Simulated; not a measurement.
Po3+, 81 electrons, occupied as [Hg] 6p1. All-electron calculation, scalar-relativistic Kohn-Sham, PBE, spin-unpolarised, spherical densities, finite nucleus; Fermi nuclear charge, rms radius 5.5628 fm. Program: a radial shooting solver on a logarithmic mesh with Libxc functionals.

Normalised radial functions P(r) = r R(r), r in bohr:

r,4d,6d
0.0005996,0.0000,0.0000
0.0009613,0.0000,0.0000
0.001541,0.0001,0.0000
0.002491,0.0004,0.0000
0.003993,0.0014,0.0002
0.006402,0.0050,0.0006
0.01026,0.0170,0.0021
0.01659,0.0565,0.0068
0.02659,0.1677,0.0203
0.04263,0.4269,0.0514
0.06834,0.8377,0.0996
0.1104,1.0084,0.1142
0.1771,0.1390,-0.0020
0.2839,-1.3921,-0.1657
0.4551,-1.5874,-0.0485
0.7355,-0.5626,0.2603
1.179,-0.0570,0.1769
1.89,-0.0010,-0.3172
3.031,0.0000,-0.6225
4.898,0.0000,-0.3535
7.852,0.0000,-0.0499
12.59,0.0000,-0.0010

4d: eigenvalue -488.24 eV, 1 radial node at r = 0.185 bohr, <r> = 0.414 bohr, 90 % of the charge inside 0.615 bohr. 6d (empty): eigenvalue -16.436 eV, 3 radial nodes at r = 0.176, 0.490, 1.43 bohr, <r> = 3.42 bohr, 90 % of the charge inside 4.93 bohr.

Timing: the run behind this took 0.22 s on one thread (processor not recorded).
